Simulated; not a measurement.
Results of a calculation; reference values are marked as such.
Dy3+, configuration [Xe] 4f9.

Code: a radial shooting solver on a logarithmic mesh with Libxc functionals. Model: scalar-relativistic Kohn-Sham, PBE, spin-polarised, spherical densities, finite nucleus; open shells are filled with parallel spins first (spin-orbit coupling, left out, can overturn this in heavy ions); Fermi nuclear charge, rms radius 5.2218 fm.

Energy parts (eV):
part                      energy
total                 -330747.78
kinetic                356772.67
electron-nucleus      -807356.39
Hartree                126970.24
exchange-correlation    -7134.29

Orbitals (lengths in bohr, moments of r in powers of bohr; r(max) is where P^2 peaks):
orbital  occ.  eigenvalue (eV)   <1/r>      <r>   r(max)
1s up       1        -53682.44   74.55  0.02112  0.01338
1s down     1        -53682.44   74.55  0.02112  0.01338
2s up       1        -8966.662   17.33  0.08978  0.07604
2s down     1        -8966.618   17.33  0.08978  0.07604
2p up       3        -7960.389   16.09  0.07946  0.06169
2p down     3        -7960.357   16.09  0.07945  0.06169
3s up       1        -2022.509   6.373   0.2346   0.2155
3s down     1        -2020.448   6.378   0.2345   0.2154
3p up       3        -1713.509   5.974   0.2335   0.2117
3p down     3        -1711.455   5.979   0.2333   0.2116
3d up       5        -1315.712   5.666   0.2122   0.1730
3d down     5        -1314.144   5.670   0.2120   0.1729
4s up       1        -428.0704   2.691   0.5295   0.4939
4s down     1        -423.5243   2.690   0.5295   0.4939
4p up       3        -326.2014   2.469   0.5608   0.5158
4p down     3        -321.7105   2.467   0.5610   0.5157
4d up       5        -187.3891   2.180   0.6075   0.5340
4d down     5        -182.9646   2.177   0.6084   0.5339
5s up       1         -79.2197   1.046    1.268    1.143
5s down     1         -77.0417   1.031    1.283    1.153
5p up       3         -54.3139  0.8881    1.470    1.293
5p down     3         -52.7269  0.8725    1.491    1.308
4f up       7         -36.2988   1.632   0.7963   0.5337
4f down     2         -32.3420   1.601   0.8228   0.5358
5d up       0         -25.1648  0.6080    2.098    1.734
5d down     0         -24.4756  0.5926    2.145    1.770
6s up       0         -23.2463  0.4237    3.012    2.789
6s down     0         -22.9079  0.4192    3.045    2.822

The highest occupied level is 4f down at -32.342 eV. Spin moment in Bohr magnetons: 5. The density falls to 0.001 e/bohr^3 at r = 3.19 bohr.

Time and hardware: the run behind this took 0.38 s of wall time on one thread (processor not recorded).
